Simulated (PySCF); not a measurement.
## The electron affinity along the 6p block

Calculated with PySCF 2.14 from differences of total energies of unrestricted determinants, without spin-orbit coupling. Values in eV. The last column holds reference values (measured affinities from photodetachment; the arrow runs from anion to atom). Unmarked ones compare directly (S terms, centres of terms, or small fine structure); those marked * lie between the lowest fine-structure levels and include a spin-orbit shift.

| element | configurations | CCSD (valence) | LDA | PBE | PBE0 | MP2 (valence and next inner shell) | SCS-MP2 (valence and next inner shell) | reference |
| --- | --- | --- | --- | --- | --- | --- | --- | --- |
| Tl (aug-cc-pwCVTZ-PP with ECP60MDF, ECP) | [Xe] 4f14 5d10 6s2 6p2 → [Xe] 4f14 5d10 6s2 6p1 | 0.276 | 0.595 | 0.473 | 0.412 | 0.290 | 0.167 | 0.320 * |
| Pb (aug-cc-pwCVTZ-PP with ECP60MDF, ECP) | [Xe] 4f14 5d10 6s2 6p3 → [Xe] 4f14 5d10 6s2 6p2 | 1.226 | 1.473 | 1.314 | 1.297 | 1.302 | 1.122 | 0.357 * |
| Bi (aug-cc-pwCVTZ-PP with ECP60MDF, ECP) | [Xe] 4f14 5d10 6s2 6p4 → [Xe] 4f14 5d10 6s2 6p3 | 0.609 | 1.137 | 0.891 | 0.802 | 0.575 | 0.594 | 0.942 * |
| Po (aug-cc-pwCVTZ-PP with ECP60MDF, ECP) | [Xe] 4f14 5d10 6s2 6p5 → [Xe] 4f14 5d10 6s2 6p4 | 1.710 | 2.216 | 1.952 | 1.892 | 1.804 | 1.764 | n/a |
| At (aug-cc-pwCVTZ-PP with ECP60MDF, ECP) | [Rn] → [Xe] 4f14 5d10 6s2 6p5 | 2.882 | 3.333 | 3.059 | 3.041 | 3.099 | 2.995 | 2.416 * |

The highest occupied level of the anion is positive for Tl⁻ at LDA, PBE, PBE0; Pb⁻ at LDA, PBE, PBE0; Bi⁻ at LDA, PBE, PBE0; Po⁻ at LDA, PBE, so there the basis helps to hold the electron.

For Tl, Pb, Bi, Po a determinant mixes LS terms or the coupling is close to jj, so these rows are model values.

"Valence" correlates the outer s and p shells and, in groups 3 to 12 and the f block, the outer d or f shell, open or full, or the next shell where the ion has no valence electron left; the wider scheme adds the next inner shell.
